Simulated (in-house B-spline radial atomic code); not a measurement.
Values are calculated unless marked as measured or tabulated.
**C6 from the polarisability at imaginary frequency: Th⁴⁺**

TDHF linear response of the closed shell [Xe] 4f14 5d10 6s2 6p6, from an all-electron radial atomic-structure program (B-spline basis); scalar-relativistic (spin-free one-electron X2C), finite nucleus, no spin-orbit coupling; shells from n = 4 respond.

The dispersion coefficient of two like species is C6 = (3/π) ∫ α(iu)² du from 0 to ∞.

| u (hartree) | α(iu) (bohr³) |
| --- | --- |
| 0 | 7.558 |
| 0.335 | 6.958 |
| 0.783 | 5.215 |
| 1.34 | 3.432 |
| 2.24 | 1.961 |
| 3.35 | 1.186 |
| 5.03 | 0.6814 |
| 7.83 | 0.3533 |
| 11.2 | 0.2026 |
| 16.8 | 0.1073 |
| 28 | 0.04814 |
| 55.9 | 0.01553 |

(1) Fit one oscillator, α(iu) = α(0)/(1 + u²/ω²), through u = 1.34 and estimate C6.

(2) How does that compare with the full integral?

Answers

(1) From α(0)/α(iu) − 1 = 7.558/3.432 − 1 = 1.2022, ω = u/√1.2022 = 1.2221 hartree (33.3 eV). London's formula gives C6 = (3/4) α(0)² ω = 0.75 × 7.558² × 1.2221 = 52.36 hartree·bohr⁶, and the oscillator holds f = α(0) ω² = 11.29 electrons, of a sum of oscillator strengths of 66.0.

(2) The program's quadrature over all excitations gives C6 = 53.99, so the single oscillator is off by -3.0 %. At the last point the fit gives α = 0.00361 against 0.0155: higher excitations, and deeper shells where there are any, keep the true curve higher at large u.

Timing: the run behind this took 2.8 s of wall time on one thread of Intel Xeon 6975P-C (Granite Rapids). The host was shared with other jobs, which can slow a run.
